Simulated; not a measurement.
Values are calculated unless marked as measured or tabulated.
Ts, configuration [Rn] 5f14 6d10 7s2 7p5 (a chosen configuration; the ground configuration is not known). Level of theory: scalar-relativistic Kohn-Sham, revPBE, spin-polarised, spherical densities, point nucleus; open shells are filled with parallel spins first (spin-orbit coupling, left out, can overturn this in heavy ions) (a radial shooting solver on a logarithmic mesh with Libxc functionals).

Normalised radial functions P(r) = r R(r), r in bohr:

| r | 6d up | 7s up | 7p up |
|---|---|---|---|
| 0.0006946 | 0.0000 | 0.0711 | 0.0015 |
| 0.0008086 | 0.0000 | 0.0753 | 0.0019 |
| 0.0009489 | 0.0000 | 0.0796 | 0.0024 |
| 0.001114 | 0.0001 | 0.0838 | 0.0031 |
| 0.001307 | 0.0001 | 0.0875 | 0.0039 |
| 0.001533 | 0.0001 | 0.0908 | 0.0049 |
| 0.0018 | 0.0002 | 0.0933 | 0.0062 |
| 0.002095 | 0.0003 | 0.0948 | 0.0077 |
| 0.002458 | 0.0004 | 0.0950 | 0.0097 |
| 0.002885 | 0.0007 | 0.0934 | 0.0122 |
| 0.003386 | 0.0010 | 0.0897 | 0.0153 |
| 0.003973 | 0.0015 | 0.0833 | 0.0190 |
| 0.004662 | 0.0022 | 0.0738 | 0.0235 |
| 0.005428 | 0.0032 | 0.0615 | 0.0286 |
| 0.00637 | 0.0048 | 0.0448 | 0.0349 |
| 0.007475 | 0.0071 | 0.0242 | 0.0421 |
| 0.008772 | 0.0105 | -0.0002 | 0.0502 |
| 0.01029 | 0.0154 | -0.0276 | 0.0589 |
| 0.01208 | 0.0223 | -0.0566 | 0.0678 |
| 0.01418 | 0.0320 | -0.0849 | 0.0760 |
| 0.0165 | 0.0445 | -0.1082 | 0.0823 |
| 0.01937 | 0.0622 | -0.1251 | 0.0857 |
| 0.02273 | 0.0852 | -0.1297 | 0.0842 |
| 0.02667 | 0.1142 | -0.1176 | 0.0757 |
| 0.0313 | 0.1488 | -0.0859 | 0.0586 |
| 0.03673 | 0.1876 | -0.0346 | 0.0319 |
| 0.04276 | 0.2248 | 0.0279 | -0.0014 |
| 0.05018 | 0.2582 | 0.0976 | -0.0416 |
| 0.05888 | 0.2766 | 0.1548 | -0.0803 |
| 0.0691 | 0.2683 | 0.1798 | -0.1079 |
| 0.08109 | 0.2220 | 0.1554 | -0.1137 |
| 0.09516 | 0.1311 | 0.0763 | -0.0892 |
| 0.1108 | 0.0066 | -0.0365 | -0.0368 |
| 0.13 | -0.1462 | -0.1596 | 0.0388 |
| 0.1526 | -0.2860 | -0.2361 | 0.1125 |
| 0.179 | -0.3656 | -0.2195 | 0.1538 |
| 0.2101 | -0.3415 | -0.0957 | 0.1364 |
| 0.2465 | -0.1955 | 0.0967 | 0.0546 |
| 0.287 | 0.0333 | 0.2644 | -0.0605 |
| 0.3368 | 0.2999 | 0.3301 | -0.1717 |
| 0.3953 | 0.4943 | 0.2260 | -0.2159 |
| 0.4638 | 0.5259 | -0.0211 | -0.1581 |
| 0.5443 | 0.3571 | -0.2999 | -0.0103 |
| 0.6388 | 0.0245 | -0.4683 | 0.1686 |
| 0.7496 | -0.3763 | -0.4290 | 0.3000 |
| 0.8727 | -0.7169 | -0.1950 | 0.3238 |
| 1.024 | -0.9479 | 0.1757 | 0.2229 |
| 1.202 | -1.0119 | 0.5456 | 0.0195 |
| 1.41 | -0.9274 | 0.8008 | -0.2274 |
| 1.655 | -0.7491 | 0.8878 | -0.4534 |
| 1.942 | -0.5399 | 0.8202 | -0.6111 |
| 2.261 | -0.3572 | 0.6638 | -0.6781 |
| 2.653 | -0.2073 | 0.4662 | -0.6641 |
| 3.114 | -0.1067 | 0.2865 | -0.5826 |
| 3.654 | -0.0479 | 0.1529 | -0.4613 |
| 4.288 | -0.0185 | 0.0699 | -0.3302 |
| 5.032 | -0.0060 | 0.0270 | -0.2143 |
| 5.858 | -0.0017 | 0.0092 | -0.1300 |
| 6.874 | -0.0004 | 0.0024 | -0.0689 |
| 8.067 | -0.0001 | 0.0005 | -0.0319 |
| 9.467 | 0.0000 | 0.0001 | -0.0125 |

6d up: eigenvalue -31.053 eV, 3 radial nodes at r = 0.112, 0.281, 0.645 bohr, <r> = 1.35 bohr, 90 % of the charge inside 1.97 bohr. 7s up: eigenvalue -25.367 eV, 6 radial nodes at r = 0.00876, 0.0401, 0.106, 0.228, 0.458, 0.953 bohr, <r> = 1.85 bohr, 90 % of the charge inside 2.65 bohr. 7p up: eigenvalue -6.342 eV, 5 radial nodes at r = 0.0425, 0.120, 0.266, 0.549, 1.22 bohr, <r> = 2.85 bohr, 90 % of the charge inside 4.22 bohr.

The calculation behind this needed 0.5 s of wall time on one thread of Intel Xeon Platinum 8375C. The host was shared, so the time is rough.
